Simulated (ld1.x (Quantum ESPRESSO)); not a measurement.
# PBE TM dataset for Sc (Z = 21), scalar-relativistic all-electron reference.

* Element: Sc
* Generator: ld1.x (Quantum ESPRESSO) 7.5
* Type: norm-conserving Troullier–Martins (Kleinman–Bylander form)
* Functional: PBE
* Relativity: scalar-relativistic
* Frozen core: [Ne]
* Valence charge: 11
* Reference configuration: 3s2 3p6 3d1 4s2 4p0
* Partial waves: 3p (bound): rc 1.45 bohr; 3d (bound): rc 1.90 bohr; 4f channel at 0.2 Ry: rc 1.65 bohr; 3s (bound): rc 1.75 bohr
* Local potential: the s channel
* Core correction: a·sin(br)/r model core inside 1.25 bohr

Occupied shells without a wave of their own: 4s. They enter only through the test configuration that unscreens the potential, and ld1.x also counts them in the model core charge.

All-electron outer shells of the reference configuration (PBE, scalar-relativistic, ld1.x):

```
shell  level (eV)  outermost node (bohr)  outermost maximum (bohr)
   2s     -474.33                   0.10                      0.28
   2p     -388.26                      –                      0.23
   3s      -55.04                   0.42                      0.92
   3p      -33.63                   0.39                      0.97
   4s       -4.18                   1.33                      3.14
   3d       -3.23                      –                      1.10
   4p       -1.47                   1.49                      4.03
```

**Question.** Estimate the cutoffs (Ry, on a coarse ladder) from which the occupation-weighted sum of valence levels, in a spherical-Bessel basis at the reference potential, stays within 10 and 1 mRy of its value at 400 Ry.

**Answer.** 50 Ry and 70 Ry.

**Question.** What does a ghost test show?

**Answer.** No extra level below or beside the all-electron valence levels (p, d, f, s tested).

**Question.** Which valence shell sets the plane-wave cutoff?

**Answer.** 3d: its level needs 60 Ry to come within 1 mRy, against 35 Ry for 3s.

**Question.** Tests: 3s2 3p6 3d1 4s1 4p0; 3s2 3p6 3d1 4s0 4p0; 3s2 3p6 3d0 4s0 4p0; 3s1 3p6 3d1 4s2 4p0; 3s2 3p6 3d2 4s0 4p0; 3s2 3p6 3d1 4s0 4p2; 3s2 3p6 3d0 4s2 4p1. Which has the largest error in its energy relative to the reference configuration, and how large is it?

**Answer.** 3s2 3p6 3d0 4s0 4p0, with -3949 meV (all-electron minus pseudo) on +44.54 eV.

ld1.x takes every shell without a wave as core, so the model core holds the 4s electrons as well and exchange and correlation see them twice. This cancels in the reference configuration, but the file is broken for other ones, and its errors say nothing about a proper core correction.

Run time: the run behind this took 2 s on one thread (processor not recorded).
